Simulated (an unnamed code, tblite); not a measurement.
Spin states of Cu(NCMe)(N(SiH3)2) (C2H9CuN2Si2), each relaxed with r2SCAN-D4/def2-SVP in the unnamed code. Electronic energies in the gas phase.

The xTB rows come from tblite. Correlated methods freeze 23 core orbitals.

Singlet geometry:

Cartesian coordinates in Å:
```
Cu -0.0275 -0.0154 0.0243
N -1.2157 -0.6234 1.2333
C -1.9833 -1.0162 2.0165
C -2.9359 -1.5034 2.9887
H -2.5200 -2.3651 3.5335
H -3.8636 -1.8168 2.4856
H -3.1778 -0.7099 3.7126
N 1.1805 0.6013 -1.2007
Si 1.0748 -0.0370 -2.7981
Si 2.3190 1.7743 -0.6544
H 0.7965 1.0062 -3.8459
H -0.0418 -1.0380 -2.8809
H 2.3241 -0.7461 -3.2450
H 3.7503 1.3340 -0.7983
H 2.1014 2.0639 0.8032
H 2.2190 3.0916 -1.3743
```

Triplet geometry (Cs within 0.1 Å):

```xyz
16

Cu    0.326    0.149   -0.345
N     0.315    1.220   -1.770
C    -0.217    2.000   -2.572
C    -1.606    2.535   -2.657
H    -2.054    2.270   -3.629
H    -1.591    3.635   -2.598
H    -2.244    2.136   -1.842
N     0.582   -0.983    1.050
Si    1.168   -0.307    2.559
Si    0.369   -2.699    0.758
H     0.351   -0.821    3.705
H     1.079    1.182    2.516
H     2.594   -0.701    2.794
H     1.695   -3.397    0.730
H    -0.314   -2.910   -0.552
H    -0.453   -3.311    1.851
```

Only these spin states were relaxed.

Second-order perturbation terms are unreliable where d shells bring near-degenerate states, and here B2PLYP/def2-TZVP, MP2/def2-TZVP lie more than 0.4 eV from the median of the functionals without such a term.

| level | triplet − singlet (kcal/mol) | lowest of these | remarks |
| --- | --- | --- | --- |
| GFN1-xTB | 68.1 | singlet | – |
| GFN2-xTB | 63.2 | singlet | – |
| HF/def2-TZVP | 33.1 | singlet | test for broken spin undecided (singlet) |
| PBE-D4/def2-TZVP | 65.7 | singlet | – |
| r2SCAN-D4/def2-TZVP | 65.3 | singlet | – |
| PBE0-D4/def2-TZVP | 71.1 | singlet | – |
| B2PLYP/def2-TZVP | 92.9 | singlet | test for broken spin undecided (singlet) |
| MP2/def2-TZVP | 120.5 | singlet | test for broken spin undecided (singlet) |

```
  state  donor atoms  mean metal–ligand distance (Å)  range (Å)  Mulliken spin on the metal (PBE0)
singlet            2                           1.814  1.80–1.83                                  0
triplet            2                           1.799  1.78–1.81                               0.52
```

⟨S²⟩ at PBE0-D4/def2-TZVP: singlet 0.00 (pure 0.00), triplet 2.01 (pure 2.00).

Change of the triplet − singlet gap on mixing in exact exchange, in kcal/mol: PBE to PBE0 (25 % exact exchange) 5.4.

The xTB methods have no spin-polarisation term.

Time and hardware: timed runs behind this (inputs of 16 atoms), on Arm Neoverse V2. Of these: PBE-D4/def2-TZVP single point in the unnamed code (2 runs), 4.9 to 9.5 s each on 4 threads; r2SCAN-D4/def2-TZVP single point in the unnamed code (2 runs), 11 to 24 s each on 4 threads; PBE0-D4/def2-TZVP single point in the unnamed code (2 runs), 11 to 82 s each on 4 threads; r2SCAN-D4/def2-SVP relaxation in the unnamed code (2 runs), 28 s to 4.4 min each on 4 threads. Each time covers all that its run computed. The hosts were shared, and the unnamed code was a development build.
